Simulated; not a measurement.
C₂HF₂O₂ (SMILES O=C(O)[C](F)F), doublet, at a GFN2-xTB geometry.

The program was given this input:
Input:
```yaml
crystal:
  periodic: [false, false, false]
  atoms:
    - {symbol: O, position_ang: [1.00908423, 1.50155229, 0.03543537]}
    - {symbol: C, position_ang: [0.71160733, 0.32632795, 0.04060336]}
    - {symbol: O, position_ang: [1.60255857, -0.67830943, 0.12156161]}
    - {symbol: C, position_ang: [-0.63484075, -0.16142983, -0.03898753]}
    - {symbol: F, position_ang: [-1.68096637, 0.62644498, -0.12569638]}
    - {symbol: F, position_ang: [-0.96947956, -1.43320129, -0.03424534]}
    - {symbol: H, position_ang: [2.50027146, -0.31452482, 0.17380460]}
basis:
  gaussian:
    orbitals: def2-SVP
hamiltonian:
  xc: {name: wB97X}
magnetization: {spin_polarized: true, initial_magnetization: 1}
accuracy: high
```

Q: Estimate the <S^2> that WB97X/def2-SVP returns for this input.

A: 0.760

Q: What is the computed number of basis functions (WB97X/def2-SVP)?

A: 89

Q: Give the total energy at the level WB97X/def2-SVP.

A: -426.4694 Eh
